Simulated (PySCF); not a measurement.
**Input and output of a scripted DFT run**

The script drives PySCF SCF with an in-house response code with single-precision fitted integrals, so total energies wander by about 1e-6 Eh between cycles (the fitting error itself is about 1e-3 Eh and cancels in differences); atoms count from 0. Kgrid is the grid level of the response kernel; vcut the energy (Eh) above which virtual orbitals leave the response; delta the states run by ΔSCF (the anion only where the lumo is low enough to bind); pop asks for populations, which are stored and not printed; grid is the SCF grid level (2 if not given).

The basis has no diffuse functions, so the polarisability comes out too low.

Job and coordinates (Å):

```
{"job": {"kind": "uv", "basis": "6-31G*", "grid": 1, "kgrid": 0, "vcut": 1.5, "nstates": 6, "ntriplets": 2, "tda": true, "delta": ["ip_vertical"], "pop": true, "xc": "wB97X-D"}, "charge": 0, "multiplicity": 1}
C     16.682885    -0.000076    -0.001101
B     15.587518     0.000371     1.200177
B     15.587271     1.200902    -0.000631
C     14.471734     0.000311    -0.000001
B     15.586407     0.000024    -1.201235
B     15.586763    -1.200547    -0.000264
H     17.759922    -0.000138    -0.001632
H     15.584438     0.000889     2.361864
H     15.583966     2.362645    -0.000690
H     15.581937    -0.000118    -2.362973
H     15.582599    -2.362217    -0.000274
C     13.070807     0.000441     0.000320
C     11.861171     0.000127     0.000446
C     10.460990     0.000551     0.000567
B      9.347140    -0.707617     0.971401
B      9.347824     0.971694     0.709386
C      8.236441     0.001426     0.000417
B      9.347763     0.709811    -0.970094
B      9.347090    -0.969767    -0.708086
H      9.343703    -1.392873     1.909707
H      9.345328     1.910164     1.394382
H      9.345016     1.395011    -1.908438
H      9.343406    -1.908237    -1.393122
C      6.838187     0.001607     0.000300
C      5.628780     0.001066     0.000266
C      4.230064     0.000795     0.000246
B      3.118970     0.000652     1.202242
B      3.118595     1.202399     0.000310
C      2.005003     0.000370     0.000697
B      3.118507     0.000511    -1.201374
B      3.119000    -1.201239     0.000485
H      3.127199     0.000765     2.363833
H      3.126352     2.364003     0.000172
H      3.125723     0.000261    -2.362992
H      3.126906    -2.362850     0.000319
C      0.604965     0.000058     0.000641
C     -0.605054    -0.000596     0.000402
C     -2.005032    -0.000477     0.000231
B     -3.119156    -0.709555     0.969924
B     -3.118233     0.970082     0.709532
C     -4.230001     0.000868    -0.000163
B     -3.118107     0.709464    -0.970131
B     -3.119074    -0.970000    -0.709511
H     -3.127989    -1.395516     1.907325
H     -3.125750     1.907484     1.395501
H     -3.125733     1.395035    -1.907845
H     -3.127991    -1.907726    -1.395066
C     -5.628722     0.001331    -0.000318
C     -6.838092     0.001242    -0.000684
C     -8.236207     0.000578    -0.000423
B     -9.346340    -0.000152     1.202069
B     -9.347793     1.201816     0.000172
C    -10.460466    -0.000795     0.000703
B     -9.347455     0.000016    -1.201843
B     -9.346268    -1.202065    -0.000014
H     -9.342519     0.000073     2.363928
H     -9.345704     2.363644     0.000004
H     -9.344881     0.000761    -2.363695
H     -9.342624    -2.363931     0.000050
C    -11.860626    -0.001373     0.001259
C    -13.070227    -0.000829     0.001348
C    -14.471111    -0.000692     0.001483
B    -15.586266    -0.708420     0.971158
B    -15.586294     0.969398     0.709290
C    -16.682100    -0.000365     0.001384
B    -15.586226     0.707563    -0.968442
B    -15.586308    -0.970181    -0.706689
H    -15.582679    -1.393416     1.909370
H    -15.582619     1.907726     1.394178
H    -17.759086    -0.000358     0.001499
H    -15.582142     1.392544    -1.906729
H    -15.582728    -1.908436    -1.391656
```

Command:

```bash
OMP_NUM_THREADS=8 python large_run.py task.json out
```

Problem. What does the program print?

Solution. 
```
start: PBE on a coarse grid of 62105 points
cycle   1  E = -1448.2591620293  dE =  9.712e+00  |g| = 1.107e+00  |ddm| = 2.360e+01
cycle   2  E = -1448.1149367687  dE =  1.442e-01  |g| = 1.343e+00  |ddm| = 1.523e+01
cycle   3  E = -1448.6081585403  dE = -4.932e-01  |g| = 3.181e-01  |ddm| = 6.194e+00
cycle   4  E = -1448.6331917070  dE = -2.503e-02  |g| = 1.109e-01  |ddm| = 6.108e-01
cycle   5  E = -1448.6351361921  dE = -1.944e-03  |g| = 7.728e-02  |ddm| = 1.978e-01
cycle   6  E = -1448.6366141091  dE = -1.478e-03  |g| = 1.967e-02  |ddm| = 9.457e-02
cycle   7  E = -1448.6367008585  dE = -8.675e-05  |g| = 7.730e-03  |ddm| = 3.954e-02
final grid: 273632 points
cycle   8  E = -1449.6849630509  dE = -3.073e-02  |g| = 6.112e-02  |ddm| = 4.631e+00
cycle   9  E = -1449.6866823387  dE = -1.719e-03  |g| = 3.707e-02  |ddm| = 3.104e-01
cycle  10  E = -1449.6870625352  dE = -3.802e-04  |g| = 1.485e-02  |ddm| = 1.855e-01
cycle  11  E = -1449.6871280456  dE = -6.551e-05  |g| = 8.460e-03  |ddm| = 5.621e-02
cycle  12  E = -1449.6871450226  dE = -1.698e-05  |g| = 2.126e-03  |ddm| = 1.178e-02
cycle  13  E = -1449.6871512852  dE = -6.263e-06  |g| = 5.974e-04  |ddm| = 4.170e-03
cycle  14  E = -1449.6871479943  dE =  3.291e-06  |g| = 2.246e-04  |ddm| = 2.404e-03
cycle  15  E = -1449.6871503953  dE = -2.401e-06  |g| = 7.317e-05  |ddm| = 1.618e-03
converged SCF energy = -1449.6871503953
Vertical ionisation energy (delta-SCF) = 8.8267 eV   <S^2> = 0.764

Static polarisability (au): isotropic 596.182, principal 341.643 341.643 1105.260

Singlet excitations
state   eV       nm        f      main configurations
  1   4.8367    256.3   0.00000   H->L 0.27, H-1->L+1 0.27, H-3->L+3 0.08
  2   4.9078    252.6   0.00000   H->L+1 0.29, H-1->L 0.29
  3   4.9165    252.2   0.00000   H-1->L+1 0.30, H->L 0.29
  4   4.9999    248.0   0.00000   H-1->L+2 0.16, H->L+3 0.16, H-2->L+1 0.15
  5   5.0846    243.8   0.00000   H-3->L+1 0.18, H-2->L 0.18, H-1->L+3 0.14
  6   5.0930    243.4   0.00000   H-3->L 0.18, H-2->L+1 0.18, H->L+3 0.14

Triplet excitations (Tamm-Dancoff, eV): 4.1801 4.3081
```

Problem. Roughly how long does this take on 8 threads of Arm Neoverse V1 (shared host), and how large is the basis?

Solution. About 3 min of wall time, peak memory 4.6 GiB; 696 basis functions and 2540 fitting functions.
